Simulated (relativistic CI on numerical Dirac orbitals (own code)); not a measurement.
# Forbidden transitions in Fr³²⁺

Computed by Dirac-Coulomb-Breit CI, separate exchange-only KLI orbitals for each configuration, model QED (radiative potential, 1s self-energy scaled to tabulated hydrogen-like ionisation energies), unscaled Slater integrals (own radial code, finite nucleus).

CI space (outside the closed core [Ar] 3d10): 4s²4p⁶4d¹⁰4f⁹, 4s²4p⁶4d¹⁰4f⁸5s, 4s²4p⁶4d⁹4f¹⁰, 4s²4p⁶4d¹⁰4f⁷5s², 4s²4p⁶4d⁸4f¹¹, 4s²4p⁶4d¹⁰4f⁸5p, 4s²4p⁵4d¹⁰4f¹⁰, 4s²4p⁶4d¹⁰4f⁸5d, 4s4p⁶4d¹⁰4f¹⁰, 4p⁶4d¹⁰4f¹¹, 4s4p⁵4d¹⁰4f¹¹. Levels of other configurations are missing.

| λ vac (nm) | Lower | Upper | Type | A (s⁻¹) | gf | Branching (%) |
| --- | --- | --- | --- | --- | --- | --- |
| 68.053 | 4s²4p⁶4d¹⁰4f⁹ ⁶H°15/2 [1] | 4s²4p⁶4d¹⁰4f⁹ ⁴I°15/2 [31] | M1 | 1.13e+03 | 1.25e-06 | 8.5 |
| 89.676 | 4s²4p⁶4d¹⁰4f⁹ ⁴G°11/2 [3] | 4s²4p⁶4d¹⁰4f⁹ ⁴H°11/2 [30] | M1 | 7.12e+02 | 1.03e-06 | 27.3 |
| 90.212 | 4s²4p⁶4d¹⁰4f⁹ ⁶H°15/2 [1] | 4s²4p⁶4d¹⁰4f⁹ ⁴H°13/2 [18] | M1 | 2.80e+03 | 4.79e-06 | 58.4 |
| 91.367 | 4s²4p⁶4d¹⁰4f⁹ ⁴F°9/2 [2] | 4s²4p⁶4d¹⁰4f⁹ ⁴G°7/2 [28] | M1 | 7.61e+02 | 7.62e-07 | 38.9 |
| 100.16 | 4s²4p⁶4d¹⁰4f⁹ ⁴G°11/2 [3] | 4s²4p⁶4d¹⁰4f⁹ ⁴F°9/2 [26] | M1 | 1.14e+03 | 1.72e-06 | 15.3 |
| 104.62 | 4s²4p⁶4d¹⁰4f⁹ ⁶H°13/2 [5] | 4s²4p⁶4d¹⁰4f⁹ ²I°13/2 [32] | M1 | 2.48e+03 | 5.71e-06 | 44.5 |
| 104.80 | 4s²4p⁶4d¹⁰4f⁹ ⁶H°15/2 [1] | 4s²4p⁶4d¹⁰4f⁹ ⁴K°17/2 [14] | M1 | 1.27e+03 | 3.77e-06 | 91.3 |
| 109.09 | 4s²4p⁶4d¹⁰4f⁹ ⁶H°13/2 [5] | 4s²4p⁶4d¹⁰4f⁹ ⁴H°11/2 [30] | M1 | 7.98e+02 | 1.71e-06 | 30.5 |
| 111.36 | 4s²4p⁶4d¹⁰4f⁹ ⁴F°9/2 [2] | 4s²4p⁶4d¹⁰4f⁹ ²H°9/2 [20] | M1 | 4.89e+03 | 9.08e-06 | 71.7 |
| 116.32 | 4s²4p⁶4d¹⁰4f⁹ ⁴D°3/2 [4] | 4s²4p⁶4d¹⁰4f⁹ ⁴F°3/2 [27] | M1 | 2.14e+03 | 1.73e-06 | 55.9 |
| 119.35 | 4s²4p⁶4d¹⁰4f⁹ ⁴G°11/2 [3] | 4s²4p⁶4d¹⁰4f⁹ ²H°11/2 [19] | M1 | 5.01e+03 | 1.28e-05 | 80.4 |
| 134.94 | 4s²4p⁶4d¹⁰4f⁹ ⁶H°15/2 [9] | 4s²4p⁶4d¹⁰4f⁹ ²I°13/2 [32] | M1 | 2.36e+03 | 9.01e-06 | 42.2 |
| 135.70 | 4s²4p⁶4d¹⁰4f⁹ ⁶H°15/2 [9] | 4s²4p⁶4d¹⁰4f⁹ ⁴I°15/2 [31] | M1 | 1.04e+04 | 4.58e-05 | 78.0 |
| 136.51 | 4s²4p⁶4d¹⁰4f⁹ ⁶H°15/2 [1] | 4s²4p⁶4d¹⁰4f⁹ ⁶H°15/2 [9] | M1 | 6.87e+03 | 3.07e-05 | 99.4 |
| 143.88 | 4s²4p⁶4d¹⁰4f⁹ ⁶H°13/2 [5] | 4s²4p⁶4d¹⁰4f⁹ ⁶H°11/2 [23] | M1 | 1.32e+04 | 4.93e-05 | 90.6 |
| 145.16 | 4s²4p⁶4d¹⁰4f⁹ ⁴D°3/2 [4] | 4s²4p⁶4d¹⁰4f⁹ ⁴P°3/2 [21] | M1 | 2.34e+03 | 2.95e-06 | 54.0 |
| 158.31 | 4s²4p⁶4d¹⁰4f⁹ ⁶F°11/2 [6] | 4s²4p⁶4d¹⁰4f⁹ ⁴F°9/2 [26] | M1 | 4.56e+03 | 1.71e-05 | 61.1 |
| 162.31 | 4s²4p⁶4d¹⁰4f⁹ ⁶F°11/2 [6] | 4s²4p⁶4d¹⁰4f⁹ ⁴I°9/2 [25] | M1 | 3.19e+03 | 1.26e-05 | 61.6 |
| 169.28 | 4s²4p⁶4d¹⁰4f⁹ ⁶H°13/2 [5] | 4s²4p⁶4d¹⁰4f⁹ ⁴H°13/2 [18] | M1 | 9.47e+02 | 5.69e-06 | 19.7 |
| 180.46 | 4s²4p⁶4d¹⁰4f⁹ ⁶H°9/2 [10] | 4s²4p⁶4d¹⁰4f⁹ ⁴I°9/2 [25] | M1 | 1.32e+03 | 6.43e-06 | 25.4 |
| 193.14 | 4s²4p⁶4d¹⁰4f⁹ ⁶H°15/2 [1] | 4s²4p⁶4d¹⁰4f⁹ ⁶H°13/2 [5] | M1 | 5.58e+03 | 4.37e-05 | 98.5 |
| 194.07 | 4s²4p⁶4d¹⁰4f⁹ ⁴K°17/2 [14] | 4s²4p⁶4d¹⁰4f⁹ ⁴I°15/2 [31] | M1 | 1.32e+03 | 1.19e-05 | 9.9 |
| 201.20 | 4s²4p⁶4d¹⁰4f⁹ ⁴F°9/2 [2] | 4s²4p⁶4d¹⁰4f⁹ ⁴G°7/2 [11] | M1 | 4.06e+03 | 1.97e-05 | 100.0 |
| 206.85 | 4s²4p⁶4d¹⁰4f⁹ ⁴F°9/2 [2] | 4s²4p⁶4d¹⁰4f⁹ ⁶H°9/2 [10] | M1 | 7.43e+02 | 4.77e-06 | 17.8 |
| 217.40 | 4s²4p⁶4d¹⁰4f⁹ ⁶H°9/2 [10] | 4s²4p⁶4d¹⁰4f⁹ ⁴D°7/2 [22] | M1 | 1.88e+03 | 1.07e-05 | 43.8 |
| 218.63 | 4s²4p⁶4d¹⁰4f⁹ ⁴F°9/2 [2] | 4s²4p⁶4d¹⁰4f⁹ ⁶F°7/2 [7] | M1 | 1.07e+03 | 6.12e-06 | 100.0 |
| 233.27 | 4s²4p⁶4d¹⁰4f⁹ ⁴G°11/2 [3] | 4s²4p⁶4d¹⁰4f⁹ ⁶H°9/2 [10] | M1 | 3.42e+03 | 2.79e-05 | 82.1 |
| 237.27 | 4s²4p⁶4d¹⁰4f⁹ ⁴F°9/2 [2] | 4s²4p⁶4d¹⁰4f⁹ ⁶F°11/2 [6] | M1 | 1.12e+03 | 1.13e-05 | 64.8 |
| 243.36 | 4s²4p⁶4d¹⁰4f⁹ ⁴D°3/2 [4] | 4s²4p⁶4d¹⁰4f⁹ ⁶F°5/2 [13] | M1 | 1.59e+03 | 8.47e-06 | 81.6 |
| 281.32 | 4s²4p⁶4d¹⁰4f⁹ ²D°5/2 [8] | 4s²4p⁶4d¹⁰4f⁹ ⁴P°5/2 [17] | M1 | 1.73e+03 | 1.23e-05 | 58.1 |

Terms are leading LS components. Brackets give the number of a level in order of energy, since labels repeat. The list gives strong lines, with weight on those to low levels, among the lowest 400 of 9462 levels, so that lines to higher ones, which can be the strongest, are missing. Levels whose partners in the same complex of configurations lie outside the list can be far off, and so can their lines. Rates are taken at the computed energies, electric ones in the length gauge.

At this charge energies of transitions that change n are usually good to better than 1 %, and those within a shell (Δn = 0) to a few per cent. Terms inside the open d or f shell come out 10 to 20 % too wide with unscaled integrals.

LS names give the leading component of a level, which can be under half, so a name can repeat, a term be missing and a line seem to break the LS rules.

Time and hardware: the run behind this took 14 s of wall time on one thread (processor not recorded).
